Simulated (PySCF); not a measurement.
Computed structure and properties of [Hf(mal)]3+

System: [Hf(mal)]3+ (singlet); start: template (C2v). Method: PySCF 2.14.0, RKS PBE0, Hf def2-SVP with ECP60, O def2-SVP, C def2-SVP, H def2-SVP; non-relativistic Hamiltonian with scalar-relativistic core potentials where named; density fitting; no spin-orbit coupling.

Input of the relaxation:

```python
mol = gto.M(atom='''
Hf     0.00000     0.00000    -0.71213
O      1.40000    -0.00000     0.95887
O     -1.40000     0.00000     0.95887
C      1.24000    -0.00000     2.21887
C     -1.24000     0.00000     2.21887
C      0.00000     0.00000     2.87887
H      2.17000    -0.00000     2.81887
H     -2.17000     0.00000     2.81887
H      0.00000     0.00000     3.95887''',
    basis={'Hf': 'def2-SVP', 'O': 'def2-SVP', 'C': 'def2-SVP', 'H': 'def2-SVP'},
    ecp={'Hf': 'def2-SVP'},
    charge=3, spin=0)
mf = dft.RKS(mol, xc='PBE0')
mf.grids.atom_grid = (50, 194)
mf = mf.density_fit()  # fitting sets: Hf def2-universal-JKFIT, O def2-universal-JKFIT, C def2-universal-JKFIT, H def2-universal-JKFIT
mf.conv_tol = 1e-08; mf.max_cycle = 55
mf.kernel(dm0)  # dm0: converged density of the start geometry
# quasi-Newton relaxation in Cartesian coordinates to a largest gradient under 0.00045 Eh/bohr, steps kept in the point group
```

Run from Python with OMP_NUM_THREADS=2; the lines above give its settings. Where DIIS fails, smearing, a level shift and second-order steps follow.
It took 36 s on 2 threads of Arm Neoverse V1 (shared host), from the converged density of the start.

Course of the relaxation:

| step | energy above end (eV) | largest force component within the symmetry (eV/Å) |
| --- | --- | --- |
| 0 | 1.8024 | 5.629 |
| 1 | 0.6382 | 4.651 |
| 2 | 0.1355 | 2.244 |
| 3 | 0.0388 | 1.609 |
| 4 | 0.0027 | 0.115 |
| 5 | 0.0004 | 0.043 |
| 6 | 0.0000 | 0.004 |

Relaxed geometry (C2v):

```xyz
9

Hf    0.0000    0.0000   -0.5231
O     1.2306    0.0000    0.8949
O    -1.2306    0.0000    0.8949
C     1.2191    0.0000    2.2403
C    -1.2191    0.0000    2.2403
C     0.0000    0.0000    2.9172
H     2.2184    0.0000    2.7170
H    -2.2184    0.0000    2.7170
H     0.0000    0.0000    4.0204
```

| contact | Å |
| --- | --- |
| Hf1–O2 (mal) | 1.878 |

On the finer grid (75, 302):

```json
{
 "HOMO": "-23.71 eV",
 "LUMO": "-20.12 eV",
 "Dipole about the centre of mass": "5.37 D",
 "Set of Mulliken populations of Hf1 outside the core potential": "s 2.14, p 6.08, d 1.48, f 0.13",
 "D3(BJ) dispersion energy (not in the energies)": "-0.218 eV"
}
```

```
atom  Mulliken (e)  Löwdin (e)  spin (e)
 Hf1          2.17        1.72      0.00
  O2         -0.31        0.04      0.00
  O3         -0.31        0.04      0.00
  C4          0.38        0.37      0.00
  C5          0.38        0.37      0.00
  C6         -0.06        0.03      0.00
  H7          0.25        0.14      0.00
  H8          0.25        0.14      0.00
  H9          0.25        0.15      0.00
```

On the grid (50, 194), as all that follows. Harmonic modes: a minimum; lowest 198 cm⁻¹ (negative: unstable), highest 3154 cm⁻¹, zero-point energy 1.544 eV.

Taking off one mal (charge -1, singlet; the rest: singlet) in vacuum, both parts rigid, costs 45.52 eV; the small basis without counterpoise inflates it. Most of it is the attraction of opposite charges; other ways to part are cheaper, and one spin state was tried for the rest.

Rigid scan of mal along the line from its metal:

```csv
distance to the donors' midpoint (Å),energy (eV)
1.12,2.595
1.22,1.059
1.32,0.241
1.42,0.000
1.52,0.195
1.62,0.698
1.82,2.212
```

One start shape was tried, so this needn't be the lowest isomer.
